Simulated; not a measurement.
Reactions of C2H6AlN, SMILES `[CH3][AlH][CH]=N`.

Program: an electronic-structure code. Geometries: PBE0-D4/def2-TZVP. ΔE: electronic, gas phase. CBS: MP2 limit from def2 TZ/QZ plus the TZ coupled-cluster correction, frozen cores. This one scheme is used for every species, atoms too. No spin–orbit coupling; open shells (•) take unrestricted orbitals. Spin–orbit coupling would lower the free atoms: a little for Al, C. Bonds to Br are less sure, by a few kJ/mol each and by 10 to 20 or more in all where they break to atoms, as the def2 sets lack core-valence functions. Scalar relativity is left out up to krypton. Each species was taken in one conformer, which may not be the lowest.

(1) Order these by ΔE at CCSD(T)/CBS, lowest first. (Estimate.)
A. `[CH3][AlH][CH]=N` + propane → `CC(C)C=N` + `[CH3][AlH2]`
B. `[CH3][AlH][CH]=N` + NH₃ → `N=[CH][AlH][NH2]` + CH₄
C. `[CH3][AlH][CH]=N` + HBr → `N=CBr` + `[CH3][AlH2]`
D. `[CH3][AlH][CH]=N` → Al• + 2 C• + 6 H• + N•
E. `[CH3][AlH][CH]=N` + `CBCO` → `N=[CH][AlH][OH]` + `CBCC`
F. `[CH3][AlH][CH]=N` → `C[N]1[CH2][AlH]1`
G. `[CH3][AlH][CH]=N` → `[CH2]` (triplet) + `N=[CH][AlH2]`
H. `[CH3][AlH][CH]=N` + H₂ → `N=[CH][AlH2]` + CH₄

Largest T1 diagnostic: 0.018, for Al•.

Answers

(1) E (-194.6 kJ/mol), B (-103.8 kJ/mol), H (-19.7 kJ/mol), A (+7.4 kJ/mol), C (+34.2 kJ/mol), F (+58.3 kJ/mol), G (+483.4 kJ/mol), D (+3524.8 kJ/mol).

Wall-clock times of runs on species here (2 to 14 atoms): PBE0-D4/def2-TZVP relaxation (16 runs), 0.15 to 63 s each on 2 to 4 threads; PBE0-D4/def2-TZVP vibrational analysis (15 runs), 0.15 s to 2.7 min each on 2 threads. They ran on various AMD EPYC and Arm Neoverse processors (where recorded). Some hosts were shared, so the times are rough. The program was a development build.
